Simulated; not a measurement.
```yaml
crystal:
  periodic: [false, false, false]
  atoms:
    - {symbol: B, position_ang: [1.097409, -0.328723, 1.008601]}
    - {symbol: C, position_ang: [2.269879, -0.003722, 0.021125]}
    - {symbol: P, position_ang: [0.351223, -2.131554, 1.036052]}
    - {symbol: B, position_ang: [-0.869171, -1.239582, -0.197910]}
    - {symbol: C, position_ang: [-0.601461, -1.337387, -1.738667]}
    - {symbol: P, position_ang: [-2.351129, -0.142218, 0.440444]}
    - {symbol: B, position_ang: [-0.866689, 1.116929, 0.575239]}
    - {symbol: C, position_ang: [-0.593580, 2.103535, -0.611128]}
    - {symbol: P, position_ang: [0.350610, 1.105718, 2.100108]}
    - {symbol: H, position_ang: [2.334480, -0.665020, -0.865667]}
    - {symbol: H, position_ang: [3.190976, -0.210911, 0.619701]}
    - {symbol: H, position_ang: [2.344832, 1.057848, -0.287321]}
    - {symbol: Xx, position_ang: [-0.456410, -1.948403, 2.214792]}
    - {symbol: H, position_ang: [0.447825, -1.554154, -2.021243]}
    - {symbol: H, position_ang: [-1.191101, -2.232127, -2.057250]}
    - {symbol: H, position_ang: [-0.992465, -0.492024, -2.338930]}
    - {symbol: H, position_ang: [-2.300159, -0.590611, 1.808496]}
    - {symbol: H, position_ang: [-1.184210, 3.014513, -0.344831]}
    - {symbol: H, position_ang: [0.456312, 2.444381, -0.707392]}
    - {symbol: H, position_ang: [-0.980157, 1.773379, -1.595712]}
    - {symbol: H, position_ang: [-0.457015, 0.260152, 2.941505]}
basis:
  gaussian: {orbitals: STO-3G}
hamiltonian: {xc: {name: PBE0-DH}, pseudopotentials: {relativity: scalar}}
scf: {omitted_lower_state_checks: [starts]}
output: {forces: true}
```

```sh
$ dft run in.yaml --threads 2 --pin off --events-out ev --progress --plain --max-ram 22528MiB --backend cuda --devices 0, --max-vram 18GiB
```

Shortened log:

```
Error: YAML parse error: error: line 16 column 16: `Xx` is not an element symbol (H … Og, case-exact)
14 |     - {symbol: H, position_ang: [3.190976, -0.210911, 0.619701]}
15 |     - {symbol: H, position_ang: [2.344832, 1.057848, -0.287321]}
16 |     - {symbol: Xx, position_ang: [-0.456410, -1.948403, 2.214792]}
17 |     - {symbol: H, position_ang: [0.447825, -1.554154, -2.021243]}
18 |     - {symbol: H, position_ang: [-1.191101, -2.232127, -2.057250]}
```

**Question.** What is wrong with this run?

**Answer.** An element symbol is wrong. The program refused the input.

The run behind this (21 atoms in its input) lasted 0.05 s of wall time on one NVIDIA H100 GPU, with 2 threads of AMD EPYC 7R13. The host and GPU were shared with other jobs. The program was a development build.
